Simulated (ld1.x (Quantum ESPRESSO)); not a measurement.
Results of a calculation; reference values are marked as such.
## Pseudopotentials across the periodic table

Generated with ld1.x 7.5 (TM, RRKJ, ultrasoft, PAW), atompaw 4.2 or ONCVPSP 4.0.1. The cutoff is in Ry: for ld1.x and atompaw files where the sum of valence levels is converged to 10 mRy in a Bessel basis, for ONCV files where the hardest occupied wave has 1 mHa per electron of residual kinetic energy. The error is the largest all-electron minus pseudo excitation energy over each file’s own test configurations (ionisations up to +4, promotions, holes and added fractions of an electron), all of which were solved. The labels leave out finer settings (local radius, basis sizes, second energies), which also bear on the numbers. Spin-polarised tests are not counted. The rows are a selection from randomly drawn settings: files with unsolved tests, undetermined cutoffs or missed reference levels are left out.

A true bound ghost makes a file unfit for plane-wave use even where its test errors are small: the radial tests pick states by their node count and pass the ghost by.

```tsv
element	potential	cutoff (Ry)	largest error (meV)	bound ghosts
Sc	TM, Wu–Cohen, scalar-relativistic, rc 2.20/3.10/2.35 (spd), local s, core correction yes, reference 3d1.5 4s1.5 4p0	35	-123	none
Ni	TM, PBEsol, scalar-relativistic, rc 1.80/3.10/1.30/3.30 (spdf), local smoothed, core correction no, reference 3d8 4s2 4p0	140	-141	none
In	TM, PBE, scalar-relativistic, rc 1.85/1.90 (sp), local s, core correction yes, reference 5s2 5p0	18	-120	none
Sn	ultrasoft, LDA (PZ), scalar-relativistic, rc 1.90/2.50/1.30 (spd), local smoothed, core correction no, reference 4d10 5s1.75 5p2.25	90	-47	none
W	TM, LDA (PZ), fully relativistic, rc 2.75/3.45/2.35 (spd), local s, core correction no, reference 5d4 6s1 6p0	30	+72	none
Bi	TM, PBEsol, scalar-relativistic, rc 1.75/1.90/1.35 (spd), local smoothed, core correction yes, reference 5d10 6s1.5 6p3.5	60	-163	s, p
Po	TM semilocal, PBEsol, non-relativistic, rc 1.75/2.45/1.10 (spd), local p, core correction no, reference 5d10 6s2 6p3	100	-235	none
Ra	TM, PBEsol, scalar-relativistic, rc 3.85/2.30/4.20 (spd), local s, core correction yes, reference 6p6 6d0.5 7s1.5 7p0	30	-365	none
```

Task: Fill in the row for Te: TM semilocal, Wu–Cohen, scalar-relativistic, rc 1.80/1.90/1.00 (spd), local p, core correction yes, reference 4d10 5s1.75 5p4.25.

Result: cutoff 120 Ry, largest error -315 meV, bound ghosts: none.

Timing: 9 timed runs behind this took 1.1 to 2.5 s of wall time each (median 1.7 s), on one thread (processor not recorded).
